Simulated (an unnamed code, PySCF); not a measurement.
Gas-phase reaction R1 + R2 → P1 + P2, each structure at its B3LYP-D3(BJ)/def2-TZVP stationary point, reached from a drawn start (curvature not checked).
P1: C2H7GaO (SMILES [CH3][Ga]([CH3])[OH]), charge 0, multiplicity 1.
P2, CH4 (SMILES C) (charge 0, multiplicity 1):
```xyz
5

C      0.0000     0.0000     0.0000
H     -0.7115    -0.2840    -0.7743
H      0.1159     1.0830     0.0070
H     -0.3673    -0.3321     0.9701
H      0.9629    -0.4669    -0.2028
```
R1: C3H9Ga (SMILES [CH3][Ga]([CH3])[CH3]), charge 0, multiplicity 1.
R2, H2O (SMILES O) (charge 0, multiplicity 1):
```xyz
3

O      0.0000     0.0000     0.3896
H      0.0000     0.7650    -0.1949
H      0.0000    -0.7650    -0.1949
```

P less R. No zero-point or thermal terms; no spin–orbit coupling. One arrangement of each flexible species, with no search for the lowest.

Correlated levels freeze the cores. In cc and def2 sets filled d and f shells under p-block atoms count as core.

The values were computed with the unnamed code (Gaussian orbitals); PySCF for the D3/D4 terms. Each number belongs to the level named beside it.

### Question
Predict the reaction energy from r2SCAN-D3(BJ)/def2-TZVPP.

### Answer
-1.03 eV

### Question
Predict the reaction energy from SCS-MP2/cc-pVTZ.

### Answer
-1.15 eV

### Question
Give the reaction energy at the level revPBE-D4/def2-TZVPP.

### Answer
-0.94 eV

The unnamed code is a first-principles code.
